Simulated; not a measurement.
U4+, configuration [Hg] 5f2.25 6p5.75 (fractional occupations, a model configuration). All-electron calculation, Dirac Kohn-Sham, PBEsol, spin-unpolarised, spherical densities, point nucleus; open shells fill j = l - 1/2 first. Program: a radial shooting solver on a logarithmic mesh with Libxc functionals.

Spin-orbit splittings of the eigenvalues, e(l+1/2) - e(l-1/2), with zeta = 2 splitting/(2l+1) and mean radii in bohr:

| shell | occ. | splitting (eV) | zeta (eV) | <r> j=l-1/2 | <r> j=l+1/2 |
|---|---|---|---|---|---|
| 2p | 6 | 3828 | 2552 | 0.04577 | 0.05600 |
| 3p | 6 | 882.0 | 588.0 | 0.1383 | 0.1567 |
| 3d | 10 | 178.9 | 71.55 | 0.1351 | 0.1405 |
| 4p | 6 | 230.0 | 153.4 | 0.3184 | 0.3550 |
| 4d | 10 | 42.28 | 16.91 | 0.3517 | 0.3627 |
| 4f | 14 | 11.02 | 3.148 | 0.3521 | 0.3575 |
| 5p | 6 | 54.59 | 36.39 | 0.6944 | 0.7734 |
| 5d | 10 | 8.118 | 3.247 | 0.8659 | 0.8937 |
| 5f | 2.25 | 0.9606 | 0.2745 | 1.325 | 1.352 |
| 6p | 5.75 | 9.852 | 6.568 | 1.595 | 1.788 |

Timing: the run behind this took 0.28 s of wall time on one thread of Arm Neoverse N1. The host was shared, so the time is rough.
